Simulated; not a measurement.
Spin states of CrS, started linear. Each multiplicity (1, 3, 5, 7) was relaxed separately from this start (or a copy with other small noise):

```xyz
2

Cr     0.0137    -0.0372    -1.1219
S     -0.0137     0.0372     1.1219
```

Charge 0. Energies are electronic, without zero-point terms. Only these multiplicities were tried. The multiplicity alone is fixed; the spatial state is the one that the search reached.

Results with CAM-B3LYP/def2-TZVP (unrestricted):

```json
[
 {"state": "broken-symmetry M_S = 0 state", "ΔE (kcal/mol)": "39.8", "<S²>": "1.75", "point group": "C∞v", "bonding": "same bonds", "Hessian": "minimum"},
 {"state": "triplet", "ΔE (kcal/mol)": "27.9", "<S²>": "3.14", "point group": "C∞v", "bonding": "same bonds", "Hessian": "minimum"},
 {"state": "quintet", "ΔE (kcal/mol)": "0.0", "<S²>": "6.62", "point group": "C∞v", "bonding": "same bonds", "Hessian": "minimum"},
 {"state": "septet", "ΔE (kcal/mol)": "12.2", "<S²>": "12.02", "point group": "C∞v", "bonding": "same bonds", "Hessian": "minimum"}
]
```

- broken-symmetry M_S = 0 state: Bonds (Å): Cr1–S2 1.978.
- triplet: Bond lengths (Å): Cr1–S2 2.022.
- quintet: Bonds (Å): Cr1–S2 2.130.
- septet: Distances (Å): Cr1–S2 2.317.

broken-symmetry M_S = 0 state: With <S²> = 1.75, this M_S = 0 solution mixes singlet and higher spin states and is not a pure singlet.
triplet: <S²> is 3.14 against 2.00 for a pure state, so the energy is that of a mixture of spin states.
quintet: <S²> is 6.62 against 6.00 for a pure state, so the energy is that of a mixture of spin states.
